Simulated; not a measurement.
Consider the redistribution: `CO[SiH2]S[SiH2]O` + `[SiH3][S][GeH3]` → `CO[SiH2]S[SiH3]` + `O[SiH2][S][GeH3]`.

Program: an electronic-structure code. Geometries: PBE0-D4/def2-TZVP. ΔE: electronic, gas phase. CCSD(T)/CBS is the MP2 limit (def2-TZVPP, def2-QZVPP) plus CCSD(T) − MP2 in def2-TZVPP, frozen cores. Functionals use def2-TZVPP. For Ge outer-core shells are correlated without core-valence functions, which leaves a few kJ/mol of doubt a bond. Scalar relativity is left out up to krypton. One conformer a species, not always the lowest.

`CO[SiH2]S[SiH2]O`:

Z-matrix (Å, degrees):
```
C
O 1 1.418
H 1 1.090 2 108.0
H 1 1.094 2 111.0 3 119.6
H 1 1.095 2 111.0 3 -119.1
Si 2 1.651 1 121.6 3 174.1
S 6 2.126 2 111.1 1 66.5
H 6 1.484 2 110.7 1 -51.7
H 6 1.479 2 104.2 1 -173.3
Si 7 2.151 6 95.2 2 60.3
O 10 1.637 7 111.8 6 -56.0
H 10 1.485 7 107.6 6 66.4
H 10 1.478 7 106.9 6 -173.9
H 11 0.965 10 115.1 7 45.9
```

`[SiH3][S][GeH3]`:

Cartesian coordinates in Å:
```
Si -1.249 -1.002 0.358
S 0.483 -0.276 1.365
Ge 1.294 0.995 -0.273
H -2.140 0.117 -0.047
H -1.954 -1.887 1.316
H -0.878 -1.768 -0.861
H 2.573 1.625 0.288
H 0.266 2.074 -0.646
H 1.604 0.122 -1.500
```

`CO[SiH2]S[SiH3]`:

Cartesian coordinates in Å:
```
C 1.722 0.993 -0.647
O 1.887 -0.338 -0.210
Si 0.700 -1.227 0.473
S -1.001 -1.450 -0.804
Si -2.245 0.023 0.115
H 0.982 1.055 -1.451
H 1.407 1.647 0.174
H 2.682 1.346 -1.025
H 0.222 -0.586 1.730
H 1.287 -2.560 0.713
H -3.434 0.168 -0.761
H -1.541 1.327 0.219
H -2.670 -0.399 1.473
```

`O[SiH2][S][GeH3]`:

Cartesian coordinates in Å:
```
O 1.495 0.544 -1.828
Si 0.089 -0.226 -1.476
S -1.220 0.925 -0.250
Ge -0.629 0.076 1.722
H 1.991 0.925 -1.101
H 0.348 -1.511 -0.771
H -0.571 -0.448 -2.779
H -1.247 0.998 2.780
H -1.162 -1.357 1.860
H 0.905 0.074 1.844
```

```tsv
species	B2PLYP energy (Eh)
`CO[SiH2]S[SiH2]O`	-1170.29737
`[SiH3][S][GeH3]`	-2767.72679
`CO[SiH2]S[SiH3]`	-1095.02112
`O[SiH2][S][GeH3]`	-2842.99960
```

**Question.** Work out ΔE.

**Answer.** ΔE = (-1095.02112) + (-2842.99960) − (-1170.29737) − (-2767.72679) = 0.00344 Eh = +2.2 kcal/mol. CCSD(T)/CBS gives +2.3 kcal/mol.

Largest T1 diagnostic among the species: 0.012.

In def2-TZVPP, CCSD(T) changes the Hartree–Fock value by +1.9 kcal/mol (the triples alone add +0.4 kcal/mol) and MP2 changes it by +2.0 kcal/mol. The D4 term adds +0.9 kcal/mol with B3LYP and +0.4 kcal/mol with PBE0; it sums over pairs of atoms, weighted by their polarisabilities, and B3LYP, whose exchange is more repulsive, gets the larger term.

B3LYP here is the variant with VWN-RPA as its local correlation; programs differ in this.

Wall times of runs on species here (9 to 14 atoms): PBE0-D4/def2-TZVPP single point (4 runs), 1.2 to 4.9 s each on 2 to 4 threads, plus one NVIDIA H100 GPU for one of the runs; MP2/def2-QZVPP single point (4 runs), 5.5 to 33 s each on 2 to 4 threads, plus one NVIDIA H100 GPU for one of the runs; PBE0-D4/def2-TZVP relaxation (4 runs), 22 to 46 s each on 2 to 4 threads, plus one NVIDIA H100 GPU for one of the runs; CCSD(T)/def2-TZVPP single point (4 runs), 6.5 s to 4.9 min each on 2 to 4 threads, plus one NVIDIA H100 GPU for one of the runs; PBE0-D4/def2-TZVP vibrational analysis (2 runs), 2.2 to 3.7 min each on 2 to 4 threads. They ran on AMD EPYC 7R13 or AMD EPYC 9R45 (where recorded). Some hosts and some GPUs were shared, and the program was a development build.
